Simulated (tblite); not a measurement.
Method: GFN2-xTB as coded in tblite; computed harmonic values from a numerical Hessian at the method's own geometry, unscaled. Errors from tens to a few hundred cm⁻¹ against measured bands are possible. One conformer each. Open shells enter through the occupations alone, without spin polarisation, and single modes of such species can be off by tens of per cent. Thermal functions are those of the rigid rotor and harmonic oscillator, without mixing of conformers.

Problem. Order these by their heat capacity Cp at 298.15 K, highest first (J/(mol K)).
A. `C=C1[CH]C1` [radical]
B. `c1(C(=O)C)ccccc1`
C. `[CH+]=[C]C1=C(C=O)CCC1` [radical]
D. `CC[C@H](C)[CH]OC` [radical]
E. `[CH2][C@H](C)CCCO` [radical]
F. `[CH]1C=C2OCCC2=C[CH+]1` [radical]
G. `N#Cc1c[c]oc1F` [radical]

Solution. E (153.0), D (151.2), C (148.2), B (136.2), F (126.7), G (102.1), A (75.4).

| SMILES | atoms | mass (u) | symmetry number | modes under 300 cm⁻¹ | ZPE (kJ/mol) | S translation (J/(mol K)) | S rotation | S vibration | S spin | S | Cp |
| --- | --- | --- | --- | --- | --- | --- | --- | --- | --- | --- | --- |
| [CH2][C@H](C)CCCO | 20 | 101.10 | 1 | 7 | 460.0 | 166.4 | 118.4 | 118.8 | 5.8 | 409.4 | 153.0 |
| CC[C@H](C)[CH]OC | 20 | 101.10 | 1 | 8 | 461.3 | 166.4 | 118.4 | 125.6 | 5.8 | 416.2 | 151.2 |
| [CH+]=[C]C1=C(C=O)CCC1 | 17 | 120.06 | 1 | 6 | 336.2 | 168.6 | 121.8 | 105.3 | 5.8 | 401.4 | 148.2 |
| CC(=O)c1ccccc1 | 17 | 120.06 | 1 | 4 | 351.7 | 168.6 | 120.1 | 87.2 | 0.0 | 375.9 | 136.2 |
| [CH]1C=C2OCCC2=C[CH+]1 | 17 | 120.06 | 1 | 3 | 352.6 | 168.6 | 118.4 | 57.5 | 5.8 | 350.2 | 126.7 |
| N#Cc1c[c]oc1F | 9 | 110.00 | 1 | 3 | 122.4 | 167.5 | 116.6 | 51.9 | 5.8 | 341.8 | 102.1 |
| C=C1[CH]C1 | 9 | 53.04 | 1 | 0 | 181.7 | 158.4 | 97.8 | 22.9 | 5.8 | 284.8 | 75.4 |

Entropies and Cp are for 298.15 K and 1 bar.

Cost: 7 timed runs behind this (GFN2-xTB harmonic vibrations; inputs of 9 to 20 atoms) needed 0.08 to 0.95 s of wall time each (median 0.54 s), on one thread of various Arm Neoverse processors. The hosts were shared with other jobs, which can slow a run.
